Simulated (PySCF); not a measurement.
Vibration and rotation of RaBr

r²SCANh constants of RaBr, doublet, unpaired electrons σ ↑ (basis Ra cc-pVTZ-X2C, Br cc-pVTZ-DK; spin-free X2C with a Gaussian nucleus; PySCF 2.14; masses 226.0254 and 78.9183 u):

```
ωe            : 167.2 cm⁻¹
ωexe          : 0.325 cm⁻¹
Be            : 0.032955 cm⁻¹
αe            : 9.12e-05 cm⁻¹
De to Ra + Br : 4.09 eV
```

(1) What force constant and bond length do these constants imply?

(2) Estimate the centrifugal constant D from the Kratzer relation and find the Dunham coefficient a1.

Spin–orbit coupling is left out, which matters for elements this heavy, above all for dissociation energies. The state was picked by a PBE0 search and need not be the measured ground state.

Results:

(1) Reduced mass μred = 58.495 u; k = 5.8918×10⁻⁷·μred·ωe² (u, cm⁻¹, mdyn/Å) = 0.963 mdyn/Å; Re = √(16.8576/(μred·Be)) (u, cm⁻¹, Å) = 2.957 Å.

(2) D = 4Be³/ωe² = 5.12e-09 cm⁻¹; a1 = −1 − αeωe/(6Be²) = -3.34.
